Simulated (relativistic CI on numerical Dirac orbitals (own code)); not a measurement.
Line list: Electric-dipole lines, Pa XLVII

Method of calculation: Dirac-Coulomb-Breit CI, KLI orbitals optimised for each configuration, model QED, unscaled Slater integrals (own radial code, finite nucleus).

Configuration list (outside the closed core [Ar] 3d10): 4s2 4p6 4d9, 4s2 4p6 4d8 4f, 4s2 4p5 4d10, 4s2 4p5 4d9 4f, 4s 4p6 4d10, 4s 4p6 4d9 4f, 4s2 4p6 4d8 5s, 4s2 4p6 4d7 4f 5s, 4s2 4p6 4d8 5p, 4s2 4p5 4d9 5s, 4s2 4p6 4d8 5f, 4s2 4p6 4d7 5s 5p, 4p6 4d10 4f, 4s2 4p5 4d9 5d, 4s 4p6 4d9 5s, 4s2 4p6 4d8 6p, 4p6 4d10 5p, 4p6 4d9 4f2, 4p6 4d8 4f3, 4p5 4d10 4f2, 4p5 4d9 4f3, 4p6 4d8 4f2 5s, 4p6 4d10 5s, 4p5 4d10 4f 5s, 4p6 4d9 5s2, 4p6 4d8 4f 5s2, 4p5 4d10 5s2, 4p5 4d9 4f 5s2. Double excitations out of closed p, d and f shells are left out; levels of such configurations are missing from the list, as are those of other unlisted configurations, and high levels can miss mixing partners. These lack a partner that the ground configuration has and come out too high: 4s2 4p6 4d8 5p, 4s2 4p5 4d9 5s, 4s2 4p6 4d8 5f, 4s2 4p5 4d9 5d, 4s2 4p6 4d8 6p.

| λ vac (nm) | Lower | Upper | A (s⁻¹) | E lower (eV) | E upper (eV) |
| --- | --- | --- | --- | --- | --- |
| 1.1950 | 4s2 4p6 4d9 2D_5/2 [1] | 4s2 4p5 4d9 5s 2F°_7/2 [310] | 5.32e+12 | 0.00 | 1037.50 |
| 1.3311 | 4s2 4p6 4d9 2D_5/2 [1] | 4s2 4p6 4d8 5p 2P°_3/2 [236] | 5.94e+12 | 0.00 | 931.43 |
| 1.3322 | 4s2 4p6 4d9 2D_3/2 [2] | 4s2 4p6 4d8 5p 2F°_5/2 [250] | 5.14e+12 | 51.75 | 982.43 |
| 1.3351 | 4s2 4p6 4d9 2D_5/2 [1] | 4s2 4p6 4d8 5p 2D°_5/2 [232] | 3.90e+12 | 0.00 | 928.63 |
| 1.3388 | 4s2 4p6 4d9 2D_5/2 [1] | 4s2 4p6 4d8 5p 2D°_5/2 [228] | 3.86e+12 | 0.00 | 926.10 |
| 1.3396 | 4s2 4p6 4d9 2D_5/2 [1] | 4s2 4p6 4d8 5p 2F°_7/2 [226] | 2.87e+12 | 0.00 | 925.54 |
| 1.4093 | 4s2 4p6 4d9 2D_5/2 [1] | 4s2 4p6 4d8 5p 2F°_7/2 [210] | 4.84e+12 | 0.00 | 879.76 |
| 1.4157 | 4s2 4p6 4d9 2D_3/2 [2] | 4s2 4p6 4d8 5p 2D°_3/2 [231] | 7.33e+12 | 51.75 | 927.55 |
| 2.3577 | 4s2 4p6 4d9 2D_3/2 [2] | 4s2 4p5 4d10 2P°_1/2 [89] | 1.33e+13 | 51.75 | 577.62 |
| 2.3843 | 4s2 4p6 4d8 4f 2K°_15/2 [54] | 4s2 4p5 4d9 4f 2I_13/2 [195] | 6.33e+12 | 346.68 | 866.69 |
| 2.3868 | 4s2 4p6 4d8 4f 2K°_13/2 [37] | 4s2 4p5 4d9 4f 2I_11/2 [182] | 6.34e+12 | 332.63 | 852.08 |
| 2.3945 | 4s2 4p6 4d8 4f 2I°_13/2 [61] | 4s2 4p5 4d9 4f 2H_11/2 [205] | 5.53e+12 | 357.85 | 875.64 |
| 2.6704 | 4s2 4p5 4d10 2P°_3/2 [12] | 4s 4p6 4d10 2S_1/2 [162] | 6.74e+12 | 287.58 | 751.87 |
| 3.0575 | 4s2 4p5 4d10 2P°_3/2 [12] | 4s2 4p5 4d9 4f 2D_5/2 [159] | 4.92e+12 | 287.58 | 693.09 |
| 3.0600 | 4s2 4p5 4d10 2P°_3/2 [12] | 4s2 4p5 4d9 4f 2P_3/2 [158] | 4.35e+12 | 287.58 | 692.76 |
| 3.2255 | 4s2 4p6 4d9 2D_5/2 [1] | 4s2 4p6 4d8 4f 2P°_3/2 [74] | 9.11e+12 | 0.00 | 384.39 |
| 3.2413 | 4s2 4p6 4d9 2D_5/2 [1] | 4s2 4p6 4d8 4f 2G°_7/2 [72] | 1.08e+12 | 0.00 | 382.51 |
| 3.2431 | 4s2 4p6 4d9 2D_5/2 [1] | 4s2 4p6 4d8 4f 2F°_7/2 [71] | 7.03e+12 | 0.00 | 382.30 |
| 3.2507 | 4s2 4p6 4d9 2D_5/2 [1] | 4s2 4p6 4d8 4f 2D°_5/2 [70] | 7.91e+12 | 0.00 | 381.41 |
| 3.2536 | 4s2 4p6 4d9 2D_3/2 [2] | 4s2 4p6 4d8 4f 2F°_5/2 [84] | 8.12e+12 | 51.75 | 432.82 |
| 3.2981 | 4s2 4p6 4d9 2D_3/2 [2] | 4s2 4p6 4d8 4f 2D°_3/2 [83] | 7.37e+12 | 51.75 | 427.68 |
| 3.5816 | 4s2 4p6 4d9 2D_3/2 [2] | 4s2 4p6 4d8 4f 2P°_1/2 [76] | 2.30e+12 | 51.75 | 397.92 |
| 3.8661 | 4s2 4p6 4d8 4f 4P°_3/2 [4] | 4s2 4p5 4d9 4f 4P_1/2 [102] | 2.23e+12 | 274.76 | 595.46 |
| 3.8803 | 4s2 4p6 4d8 4f 2H°_11/2 [20] | 4s2 4p5 4d9 4f 2G_9/2 [122] | 1.25e+12 | 297.45 | 616.97 |
| 3.8822 | 4s2 4p6 4d8 4f 2F°_5/2 [3] | 4s2 4p5 4d9 4f 4D_3/2 [99] | 1.09e+12 | 273.67 | 593.04 |
| 3.8904 | 4s2 4p6 4d8 4f 4I°_15/2 [15] | 4s2 4p5 4d9 4f 4H_13/2 [117] | 2.35e+12 | 291.17 | 609.87 |
| 3.8967 | 4s2 4p6 4d8 4f 2I°_13/2 [6] | 4s2 4p5 4d9 4f 2H_11/2 [106] | 2.35e+12 | 279.45 | 597.62 |
| 3.9061 | 4s2 4p6 4d8 4f 4H°_13/2 [18] | 4s2 4p5 4d9 4f 4G_11/2 [118] | 1.76e+12 | 294.13 | 611.54 |
| 3.9079 | 4s2 4p6 4d8 4f 2H°_9/2 [13] | 4s2 4p5 4d9 4f 2G_7/2 [114] | 1.19e+12 | 288.71 | 605.97 |
| 3.9133 | 4s2 4p6 4d8 4f 4H°_11/2 [9] | 4s2 4p5 4d9 4f 2G_9/2 [109] | 7.04e+11 | 282.44 | 599.27 |
| 3.9159 | 4s2 4p6 4d8 4f 4F°_7/2 [5] | 4s2 4p5 4d9 4f 4F_5/2 [98] | 1.18e+12 | 276.09 | 592.71 |
| 3.9172 | 4s2 4p6 4d8 4f 4G°_11/2 [23] | 4s2 4p5 4d9 4f 2G_9/2 [125] | 1.31e+12 | 305.53 | 622.04 |
| 3.9304 | 4s2 4p6 4d8 4f 4H°_11/2 [9] | 4s2 4p5 4d9 4f 4G_9/2 [107] | 1.27e+12 | 282.44 | 597.89 |
| 3.9453 | 4s2 4p6 4d8 4f 4G°_9/2 [7] | 4s2 4p5 4d9 4f 4D_7/2 [101] | 1.29e+12 | 280.50 | 594.76 |
| 3.9868 | 4s2 4p6 4d8 4f 4I°_13/2 [46] | 4s2 4p5 4d9 4f 4H_11/2 [145] | 1.35e+12 | 343.12 | 654.11 |
| 3.9905 | 4s2 4p6 4d9 2D_5/2 [1] | 4s2 4p6 4d8 4f 4G°_7/2 [27] | 3.56e+11 | 0.00 | 310.70 |
| 3.9945 | 4s2 4p6 4d8 4f 4I°_11/2 [33] | 4s2 4p5 4d9 4f 4H_9/2 [133] | 1.22e+12 | 329.49 | 639.88 |
| 4.0174 | 4s2 4p6 4d8 4f 2K°_13/2 [37] | 4s2 4p5 4d9 4f 2I_11/2 [134] | 1.40e+12 | 332.63 | 641.25 |
| 4.0196 | 4s2 4p6 4d8 4f 2K°_15/2 [54] | 4s2 4p5 4d9 4f 2I_13/2 [146] | 1.37e+12 | 346.68 | 655.13 |
| 4.1245 | 4s2 4p6 4d8 4f 4F°_7/2 [5] | 4s2 4p5 4d9 4f 4F_7/2 [88] | 4.46e+11 | 276.09 | 576.69 |
| 4.1303 | 4s2 4p6 4d8 4f 4G°_9/2 [7] | 4s2 4p5 4d9 4f 4G_9/2 [90] | 5.82e+11 | 280.50 | 580.68 |
| 4.1387 | 4s2 4p6 4d8 4f 4H°_11/2 [9] | 4s2 4p5 4d9 4f 4H_11/2 [92] | 5.12e+11 | 282.44 | 582.02 |
| 4.1543 | 4s2 4p6 4d8 4f 2H°_9/2 [13] | 4s2 4p5 4d9 4f 2H_9/2 [97] | 8.51e+11 | 288.71 | 587.15 |
| 4.1988 | 4s2 4p6 4d8 4f 2I°_13/2 [6] | 4s2 4p5 4d9 4f 2I_13/2 [87] | 5.43e+11 | 279.45 | 574.73 |
| 4.2380 | 4s2 4p6 4d8 4f 4I°_15/2 [15] | 4s2 4p5 4d9 4f 4I_15/2 [93] | 5.26e+11 | 291.17 | 583.73 |

Terms are leading LS components. Brackets give the number of a level in order of energy, since labels repeat. The list gives strong lines, with weight on those to low levels, without lines whose two gauges differ by over a factor of 2.5, among the lowest 400 of 6322 levels, so that lines to higher ones, which can be the strongest, are missing. Levels whose partners in the same complex of configurations lie outside the list can be far off, and so can their lines. Rates are taken at the computed energies, electric ones in the length gauge.

At this charge energies of transitions that change n are usually good to better than 1 %, and those within a shell (Δn = 0) to a few per cent.

(1) From the table, what is the radiative lifetime of 4s2 4p5 4d9 5s 2F°_7/2?

Answers

(1) The listed rates from this level add up to about 5.32e+12 s⁻¹, 99 % of its decay; with all channels τ = 1.86e-13 s.

LS names give the leading component of a level, which can be under half, so a name can repeat, a term be missing and a line seem to break the LS rules.

Cost: the calculation behind this took 11 s of wall time on one thread of Intel Xeon Platinum 8259CL (Skylake/Cascade Lake). The host was shared with other jobs, which can slow a run.
